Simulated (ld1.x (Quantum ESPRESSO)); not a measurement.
# PBEsol RRKJ dataset for astatine (At), scalar-relativistic all-electron reference.

At (Z = 85), norm-conserving RRKJ (Kleinman–Bylander form), made with ld1.x (Quantum ESPRESSO) 7.5 (PBEsol, scalar-relativistic). Core [Xe] 4f14 5d10, reference 6s2 6p5. Waves: 6s (bound): rc 1.80 bohr; 6d channel at 3.4 Ry: rc 2.05 bohr; 6p (bound): rc 1.90 bohr. Local part: the p channel. Core correction: a·sin(br)/r model core inside 1.15 bohr. rho0 = 0.001.

Task: Does the generator finish with these settings?

Result: Yes, a potential is produced and its reference levels are reproduced.

Task: Estimate the cutoffs (Ry, on a coarse ladder) from which the occupation-weighted sum of valence levels, in a spherical-Bessel basis at the reference potential, stays within 10 and 1 mRy of its value at 400 Ry.

Result: 40 Ry and 60 Ry.

Task: Does the potential have ghost states?

Result: No extra level below or beside the all-electron valence levels (s, d, p, f tested).

Task: Which valence shell sets the plane-wave cutoff?

Result: 6s: its level needs 50 Ry to come within 1 mRy, against 35 Ry for 6p.

Task: Tests: 6s2 6p4; 6s2 6p3; 6s2 6p2; 6s1 6p5; 6s1 6p6; 6s2 6p4.5; 6s2 6p5.3. Which has the largest error in its energy relative to the reference configuration, and how large is it?

Result: 6s2 6p2, with -102 meV (all-electron minus pseudo) on +56.97 eV.

The run behind this took 1.3 s of wall time on one thread (processor not recorded).
